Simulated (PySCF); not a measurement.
# `O=S1(=O)C[C@@H](F)[C@H](F)C1`, C₄H₆F₂O₂S

Geometry:
```
atom   x (Å)   y (Å)   z (Å)
  O1  -1.515   2.039  -0.276
  S2  -0.748   1.172   0.567
  O3  -0.719   1.459   1.968
  C4  -1.240  -0.580   0.304
  C5  -0.153  -1.144  -0.577
  F6  -0.410  -0.859  -1.897
  C7   1.184  -0.469  -0.208
  F8   1.589  -0.985   1.000
  C9   0.960   1.019  -0.095
 H10  -1.267  -1.063   1.275
 H11  -2.210  -0.600  -0.182
 H12  -0.064  -2.236  -0.504
 H13   1.961  -0.732  -0.937
 H14   1.648   1.484   0.604
 H15   0.981   1.505  -1.064
```

Method used: TDDFT B3LYP/def2-SVPD circular dichroism and optical rotation, one conformer, gas phase (PySCF 2.14.0). Geometry: GFN2-xTB.

Singlets 7 and 8 lie within 0.01 eV of each other, so their separate moments and overlaps can depend on how they mix.

Question: What are the CIP labels of the stereocentres?

Answer: C5 S, C7 S.

Question: Which excitations and rotatory strengths does the calculation give?

Answer: Rotatory strengths R in 10⁻⁴⁰ esu² cm², velocity form and length form (origin at the centre of mass); f in length form.
```
state  E (eV)  λ (nm)       f  R (velocity)  R (length)                                    main
    1    7.39     168   2e-05          +0.3        +0.6                        HOMO→LUMO+1 0.96
    2    7.49     166   0.006          -0.2        -0.7        HOMO→LUMO 0.83, HOMO→LUMO+2 0.12
    3    7.78     159   0.010          +4.0        +4.3        HOMO→LUMO+2 0.75, HOMO→LUMO 0.15
    4    7.89     157  0.0007           0.0        +0.1                      HOMO−1→LUMO+1 0.93
    5    7.93     156   0.002          +1.7        +1.6                        HOMO−1→LUMO 0.88
    6    8.13     153   0.115         +16.4       +16.4      HOMO→LUMO+3 0.82, HOMO→LUMO+2 0.10
    7    8.15     152   0.020         -25.0       -24.7  HOMO−1→LUMO+2 0.73, HOMO−1→LUMO+3 0.10
    8    8.15     152   0.019         +12.7       +13.0                        HOMO→LUMO+4 0.92
```

Among the states computed, the strongest CD band (largest |R|) is state 7. The largest dissymmetry factor in size, g = 4R/(D+G), with D and G the electric and magnetic dipole strengths, is -0.015 for state 7 (velocity form, f = 0.021), among bands with |R| over 0.5. The mirror image has the same energies and oscillator strengths and all R with the opposite sign.

Time and hardware: the PySCF run behind this (15 atoms in its input) took 1.9 min (wall time) on one thread of Arm Neoverse V1, with a peak memory of 1 GiB. The host was shared with other jobs, which can slow a run.
